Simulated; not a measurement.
The first iterations of a band of CH5FSi2Zn (10 atoms, charge 0, multiplicity 1).

These are results of RKS PBE0-D4/def2-SVP, not measurements.

```
movable images  : 9
climbing image  : yes
spring          : 5.0 eV/Å²
optimiser       : quadratic models (default)
start path      : through a guess of the saddle point
force threshold : 0.05 eV/Å
iteration limit : 45
end points      : relaxed
```

Initial state:

```xyz
10
Properties=species:S:1:pos:R:3
F -1.988 0.858 0.174
Si -0.350 0.711 0.154
Si 0.081 -1.277 1.362
C 0.257 0.975 -1.670
Zn 0.513 2.704 -0.685
H -0.396 -1.164 2.776
H 1.562 -1.494 1.375
H -0.567 -2.469 0.724
H 1.301 0.594 -1.724
H -0.329 0.510 -2.482
```

Final state:

```xyz
10
Properties=species:S:1:pos:R:3
F -2.041 0.960 -0.124
Si -0.548 0.371 -0.413
Si 0.148 -1.071 1.271
C 0.116 0.408 -1.985
Zn 0.635 2.409 1.313
H -0.320 -0.538 2.586
H 1.642 -1.061 1.236
H -0.353 -2.467 1.087
H 1.101 -0.042 -2.145
H -0.296 0.979 -2.822
```

| iteration | highest image above the first end (eV) | largest band force component (eV/Å) |
| --- | --- | --- |
| 1 | 2.358 | 6.677 |
| 2 | 0.819 | 3.179 |
| 3 | 0.389 | 2.067 |
| 4 | 0.246 | 1.450 |
| 5 | 0.141 | 0.746 |

Q: Does the band converge within its limit, and where does its top end?

A: The run converged. It ended after 15 iterations with the highest image 0.109 eV above the first end. A vibrational analysis at the climbing image gives one clearly imaginary mode, 215i cm⁻¹: a first-order saddle point. The orbitals stay closed-shell, which can raise the energy where a bond breaks towards radicals; this wasn't checked here.

The run took 18 min on 2 threads of Arm Neoverse N1, on a shared host, peak memory 0.37 GiB.
